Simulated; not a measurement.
Nudged elastic band run: CH8GeS

input.yaml

```yaml
crystal:
  periodic: [false, false, false]
  atoms:
    - { symbol: Ge, position_ang: [-0.279037, 0.335591, 0.175192] }
    - { symbol: C, position_ang: [-0.056448, 0.535507, 2.120331] }
    - { symbol: H, position_ang: [-1.03269, 0.626777, 2.614565] }
    - { symbol: H, position_ang: [0.463311, -0.343224, 2.523914] }
    - { symbol: H, position_ang: [0.534709, 1.431508, 2.351223] }
    - { symbol: H, position_ang: [1.098193, 0.19356, -0.527799] }
    - { symbol: H, position_ang: [-1.009997, 1.5605, -0.436733] }
    - { symbol: H, position_ang: [-1.112693, -0.93356, -0.154508] }
    - { symbol: S, position_ang: [1.479051, -3.311158, 1.51857] }
    - { symbol: H, position_ang: [1.221711, -2.960278, 0.226299] }
    - { symbol: H, position_ang: [0.229189, -3.831623, 1.679344] }
basis:
  gaussian: { orbitals: def2-mTZVP }
hamiltonian:
  xc: pbe
neb:
  order_check: false
  images: 5
  f_tol: 0.05
  max_iterations: 60
  final_atoms:
    - { symbol: Ge, position_ang: [0.11369706, -0.72822289, -0.87717588] }
    - { symbol: C, position_ang: [0.13846533, 0.1801008, 3.26342682] }
    - { symbol: H, position_ang: [-0.95471264, 0.2756324, 3.27470355] }
    - { symbol: H, position_ang: [0.5091671, 0.10246062, 4.29355723] }
    - { symbol: H, position_ang: [0.57687402, 1.0655615, 2.7856759] }
    - { symbol: H, position_ang: [1.22132486, 0.33819933, -0.73584476] }
    - { symbol: H, position_ang: [-1.16255065, -0.29743098, -0.11271776] }
    - { symbol: H, position_ang: [-0.22742935, -0.96322124, -2.37034183] }
    - { symbol: S, position_ang: [1.00141186, -2.58634559, 0.03485321] }
    - { symbol: H, position_ang: [-0.10370688, -3.36237735, -0.17017215] }
    - { symbol: H, position_ang: [0.42275828, -0.72075661, 2.70443367] }
  initial_path:
    images:
      - { positions_ang: [[-0.279037, 0.335591, 0.175192], [-0.056448, 0.535507, 2.120331], [-1.03269, 0.626777, 2.614565], [0.463311, -0.343224, 2.523914], [0.534709, 1.431508, 2.351223], [1.098193, 0.19356, -0.527799], [-1.009997, 1.5605, -0.436733], [-1.112693, -0.93356, -0.154508], [1.479051, -3.311158, 1.51857], [1.221711, -2.960278, 0.226299], [0.229189, -3.831623, 1.679344]] }
      - { positions_ang: [[-0.20425563, 0.21722193, 0.11601874], [-0.0303797, 0.36101942, 2.18228436], [-1.00685967, 0.31058588, 2.64765869], [0.58300919, -0.45237358, 2.56919195], [0.4347558, 1.30226796, 2.45273755], [1.19491213, 0.134742, -0.54091534], [-0.95312786, 1.44557825, -0.46107539], [-0.99602608, -1.05987314, -0.26225061], [1.31515328, -2.94246322, 1.2782662], [0.85723309, -3.06331279, 0.3170458], [0.34088444, -2.94979271, 1.79143606]] }
      - { positions_ang: [[-0.12947426, 0.09885286, 0.05684547], [-0.0043114, 0.18653185, 2.24423772], [-0.98102935, -0.00560525, 2.68075238], [0.70270739, -0.56152317, 2.61446989], [0.33480261, 1.17302791, 2.55425209], [1.29163126, 0.075924, -0.55403169], [-0.89625871, 1.33065651, -0.48541778], [-0.87935916, -1.18618629, -0.36999322], [1.15125556, -2.57376843, 1.03796241], [0.49275517, -3.16634758, 0.40779259], [0.45257988, -2.06796241, 1.90352812]] }
      - { positions_ang: [[-0.05469289, -0.01951622, -0.00232779], [0.02175691, 0.01204427, 2.30619108], [-0.95519902, -0.32179637, 2.71384607], [0.82240558, -0.67067275, 2.65974784], [0.23484941, 1.04378787, 2.65576664], [1.3883504, 0.01710601, -0.56714803], [-0.83938957, 1.21573476, -0.50976017], [-0.76269225, -1.31249943, -0.47773582], [0.98735784, -2.20507365, 0.79765861], [0.12827726, -3.26938237, 0.49853939], [0.56427533, -1.18613212, 2.01562019]] }
      - { positions_ang: [[0.00143709, -0.25575177, -0.29394382], [0.06065971, 0.06806312, 2.62526966], [-0.95503689, -0.12265345, 2.90079856], [0.71799275, -0.41296163, 3.20435097], [0.34885761, 1.05104575, 2.69906973], [1.33267522, 0.12413711, -0.62338027], [-0.94710993, 0.71134618, -0.3774127], [-0.58427128, -1.19607337, -1.10860449], [0.99204251, -2.33216429, 0.54339014], [0.05094922, -3.3003807, 0.27563555], [0.51710298, -1.03100695, 2.24522468]] }
      - { positions_ang: [[0.05756708, -0.49198733, -0.58555985], [0.09956252, 0.12408196, 2.94434824], [-0.95487476, 0.07648948, 3.08775106], [0.61357993, -0.1552505, 3.7489541], [0.46286582, 1.05830362, 2.74237281], [1.27700004, 0.23116822, -0.67961252], [-1.05483029, 0.2069576, -0.24506523], [-0.40585032, -1.0796473, -1.73947316], [0.99672719, -2.45925494, 0.28912168], [-0.02637883, -3.33137902, 0.0527317], [0.46993063, -0.87588178, 2.47482918]] }
      - { positions_ang: [[0.11369706, -0.72822289, -0.87717588], [0.13846533, 0.1801008, 3.26342682], [-0.95471264, 0.2756324, 3.27470355], [0.5091671, 0.10246062, 4.29355723], [0.57687402, 1.0655615, 2.7856759], [1.22132486, 0.33819933, -0.73584476], [-1.16255065, -0.29743098, -0.11271776], [-0.22742935, -0.96322124, -2.37034183], [1.00141186, -2.58634559, 0.03485321], [-0.10370688, -3.36237735, -0.17017215], [0.42275828, -0.72075661, 2.70443367]] }
```

Launched with:

```bash
$ dft run input.yaml --threads 2 --pin off --max-ram 3072MiB --backend cpu --events-out ev --progress --plain --runs-dir out
```

Output, in part (warnings, iteration lines, the closing report on the highest movable image, with atoms numbered from 0):

```
NEB end point (image 0): max|allowed force component| = 2.467e-2 eV/Å (the criterion of neb.relax_end_points is 1.000e-2)
NEB end point (image 6): max|allowed force component| = 1.986e-2 eV/Å (the criterion of neb.relax_end_points is 1.000e-2)
NEB iter   1: max|band force component| = 1.750e1 eV/Å  barrier→ = 4.3891 eV  barrier← = 5.1072 eV  Δτ_max = 0.2000 Å  (195 SCF iters)
NEB iter   2: max|band force component| = 5.986e0 eV/Å  barrier→ = 2.8175 eV  barrier← = 3.5356 eV  Δτ_max = 0.2000 Å  (155 SCF iters)
NEB iter   3: max|band force component| = 2.641e0 eV/Å  barrier→ = 2.0512 eV  barrier← = 2.7693 eV  Δτ_max = 0.2000 Å  (153 SCF iters)
NEB iter   4: max|band force component| = 9.023e-1 eV/Å  barrier→ = 1.6738 eV  barrier← = 2.3919 eV  Δτ_max = 0.1997 Å  (145 SCF iters)
NEB iter   5: max|band force component| = 8.155e-1 eV/Å  barrier→ = 1.5388 eV  barrier← = 2.2568 eV  Δτ_max = 0.1987 Å  (138 SCF iters)
NEB iter   6: max|band force component| = 1.763e0 eV/Å  barrier→ = 1.9180 eV  barrier← = 2.6361 eV  Δτ_max = 0.1013 Å  (149 SCF iters)
NEB iter   7: max|band force component| = 7.988e-1 eV/Å  barrier→ = 1.5369 eV  barrier← = 2.2550 eV  CI = image 3  Δτ_max = 0.2000 Å  (138 SCF iters)
NEB iter   8: max|band force component| = 7.339e-1 eV/Å  barrier→ = 2.0984 eV  barrier← = 2.8164 eV  CI = image 3  Δτ_max = 0.2000 Å  (148 SCF iters)
NEB iter   9: max|band force component| = 8.610e-1 eV/Å  barrier→ = 2.3605 eV  barrier← = 3.0786 eV  CI = image 3  Δτ_max = 0.1003 Å  (147 SCF iters)
NEB iter  10: max|band force component| = 5.568e-1 eV/Å  barrier→ = 2.2712 eV  barrier← = 2.9893 eV  CI = image 3  Δτ_max = 0.1985 Å  (143 SCF iters)
NEB iter  11: max|band force component| = 3.413e-1 eV/Å  barrier→ = 2.2320 eV  barrier← = 2.9501 eV  CI = image 3  Δτ_max = 0.1203 Å  (140 SCF iters)
NEB iter  12: max|band force component| = 1.397e-1 eV/Å  barrier→ = 2.2154 eV  barrier← = 2.9335 eV  CI = image 3  Δτ_max = 0.0652 Å  (142 SCF iters)
NEB iter  13: max|band force component| = 1.215e-1 eV/Å  barrier→ = 2.2074 eV  barrier← = 2.9255 eV  CI = image 3  Δτ_max = 0.0640 Å  (145 SCF iters)
NEB iter  14: max|band force component| = 1.279e-1 eV/Å  barrier→ = 2.1995 eV  barrier← = 2.9176 eV  CI = image 3  Δτ_max = 0.0321 Å  (145 SCF iters)
NEB iter  15: max|band force component| = 8.918e-2 eV/Å  barrier→ = 2.1973 eV  barrier← = 2.9154 eV  CI = image 3  Δτ_max = 0.0320 Å  (146 SCF iters)
NEB iter  16: max|band force component| = 8.885e-2 eV/Å  barrier→ = 2.1959 eV  barrier← = 2.9140 eV  CI = image 3  Δτ_max = 0.0320 Å  (149 SCF iters)
NEB iter  17: max|band force component| = 4.501e-2 eV/Å  barrier→ = 2.1945 eV  barrier← = 2.9126 eV  CI = image 3  Δτ_max = 0.0320 Å  (147 SCF iters)
NEB iter  18: max|band force component| = 6.086e-2 eV/Å  barrier→ = 2.1933 eV  barrier← = 2.9114 eV  CI = image 3  Δτ_max = 0.0319 Å  (32 SCF iters)
NEB iter  19: max|band force component| = 6.756e-2 eV/Å  barrier→ = 2.1926 eV  barrier← = 2.9107 eV  CI = image 3  Δτ_max = 0.0320 Å  (146 SCF iters)
NEB iter  20: max|band force component| = 8.770e-2 eV/Å  barrier→ = 2.1918 eV  barrier← = 2.9099 eV  CI = image 3  Δτ_max = 0.0319 Å  (147 SCF iters)
NEB iter  21: max|band force component| = 8.316e-2 eV/Å  barrier→ = 2.1915 eV  barrier← = 2.9095 eV  CI = image 3  Δτ_max = 0.0636 Å  (145 SCF iters)
NEB iter  22: max|band force component| = 6.979e-2 eV/Å  barrier→ = 2.1912 eV  barrier← = 2.9093 eV  CI = image 3  Δτ_max = 0.0637 Å  (146 SCF iters)
NEB iter  23: max|band force component| = 6.825e-2 eV/Å  barrier→ = 2.1911 eV  barrier← = 2.9092 eV  CI = image 3  Δτ_max = 0.0167 Å  (137 SCF iters)
NEB iter  24: max|band force component| = 6.874e-2 eV/Å  barrier→ = 2.1911 eV  barrier← = 2.9092 eV  CI = image 3  Δτ_max = 0.0084 Å  (140 SCF iters)
NEB iter  25: max|band force component| = 5.942e-2 eV/Å  barrier→ = 2.1910 eV  barrier← = 2.9091 eV  CI = image 3  Δτ_max = 0.0084 Å  (142 SCF iters)
NEB iter  26: max|band force component| = 3.635e-2 eV/Å  barrier→ = 2.1910 eV  barrier← = 2.9091 eV  CI = image 3  Δτ_max = 0.0000 Å  (313 SCF iters)
Total energy: -68503.64251576 eV, -2517.4624290175 hartree
Atom 0 at     0.013676    -0.198685    -0.022971 Å, force     0.002347     0.001625    -0.000269 eV/Å
Atom 1 at     0.007733    -0.091526     2.282851 Å, force    -0.002235    -0.003633     0.004686 eV/Å
Atom 2 at    -1.084213    -0.024152     2.355333 Å, force     0.000157     0.001913    -0.000370 eV/Å
Atom 3 at     0.359841    -0.639963     3.175379 Å, force     0.000246     0.000047    -0.000406 eV/Å
Atom 4 at     0.471578     0.901412     2.310869 Å, force     0.001177    -0.000109    -0.001920 eV/Å
Atom 5 at     1.358676     0.170361    -0.681800 Å, force    -0.000501     0.000097     0.000511 eV/Å
Atom 6 at    -0.775963     1.151646     0.153586 Å, force    -0.000010    -0.000849    -0.000156 eV/Å
Atom 7 at    -0.973217    -1.146579    -0.741546 Å, force    -0.000864    -0.001897    -0.001077 eV/Å
Atom 8 at     1.346635    -2.477135     0.741562 Å, force    -0.000704     0.002827    -0.000138 eV/Å
Atom 9 at     0.219992    -3.235682     0.879206 Å, force    -0.000842    -0.000878     0.000276 eV/Å
Atom 10 at     0.590559    -1.106097     1.637928 Å, force     0.001230     0.000857    -0.001137 eV/Å
Dipole moment:    -0.446175     0.439208     0.171713 e Å
```

The forces met the threshold. The band force fell under the threshold earlier too, but the program's further tests of the path sent the band on. Neighbouring images differ by up to 2.4 eV, so the band resolves the path poorly. A vibrational analysis at the climbing image gives one clearly imaginary mode, 1207i cm⁻¹: a first-order saddle point. The orbitals stay closed-shell, which can raise the energy where a bond breaks towards radicals; this wasn't checked here.

Final band (atoms are numbered from 1 in the order of the input):

```csv
image,path coordinate (Å),energy (eV),Ge1–C2 (Å),S9–H11 (Å),Ge1–S9 (Å)
0,0.00,0.00,1.97,1.36,4.27
1,1.66,0.02,1.97,1.36,4.19
2,3.31,0.15,1.98,1.36,3.75
3,4.97,2.19,2.31,1.80,2.75
4,6.58,-0.25,3.26,2.38,2.29
5,8.20,-0.71,4.21,3.12,2.25
6,9.82,-0.72,4.24,3.31,2.25
```

Time of the run: 3.9 min on 2 threads of Arm Neoverse V1 (shared host), peak memory 0.19 GiB.
